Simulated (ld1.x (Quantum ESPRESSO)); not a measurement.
# platinum: excitation energies, all-electron against PAW

ld1.x (Quantum ESPRESSO) 7.5 input, shortened:

```
&input
   title='Pt', zed=78., rel=1, dft='BLYP', iswitch=3,
   config='[Xe] 4f14 5d9 6s1 6p0'
 /
 &inputp
   pseudotype=3, lpaw=.true., tm=.true., lloc=-1, rcloc=1.90,
   nlcc=.true., new_core_ps=.true.,
   which_augfun='PSQ', rmatch_augfun_nc=.true.
 /
6
6S  1  0   1.00   0.00  1.80  2.20  0.0
6S  1  0   0.00   2.40  1.80  2.20  0.0
5P  2  1   6.00   0.00  1.60  2.10  0.0
6P  3  1   0.00   0.00  1.60  2.10  0.0
5D  3  2   9.00   0.00  1.80  2.20  0.0
5D  3  2   0.00   4.65  1.80  2.20  0.0
 &test
   configts(1)='5p6 5d9 6s1 6p0'
 /
```

Energies are relative to the spin-unpolarised reference configuration 5p6 5d9 6s1 6p0; without spin polarisation the order of configurations can differ from experiment.

Its overlap operator is not positive definite in a basis up to 400 Ry (lowest eigenvalue p -2.93), so the file is unfit for use: the generalised eigenproblem breaks down once the basis is large enough, and its test numbers describe a broken file.

```
valence configuration  charge  ΔE all-electron (eV)  error AE − PS (meV)
      5p6 5d9 6s0 6p0      +1                 9.241                 -6.7
      5p6 5d8 6s0 6p0      +2                29.119                  -13
      5p6 5d7 6s0 6p0      +3                61.226                 -147
      5p6 5d8 6s1 6p1       0                 6.424                  +72
     5p6 5d10 6s0 6p0       0                 0.093                  -27
  5p6 5d9.5 6s0.5 6p0       0                -0.068                 -8.4
      5p6 5d9 6s0 6p1       0                 5.035                 -0.7
```

Levels in the configuration 5p6 5d7 6s0 6p0:

```tsv
level	all-electron (eV)	pseudo (eV)
5p	-90.708	-91.049
5d	-38.645	-38.880
```

These tests converged, but a pseudo level misses the all-electron one widely, so the file describes the atom poorly there or has found another state: 5p6 5d7 6s0 6p0: empty 6p by 2.5 eV (a node warning on the way).

Note: ghost state, extra bound levels that the all-electron valence spectrum of the same l lacks: s at -13.4 eV (p not tested). A true bound ghost makes a file unfit for plane-wave use.

Cost: the calculation behind this took 2.2 s of wall time on one thread (processor not recorded).
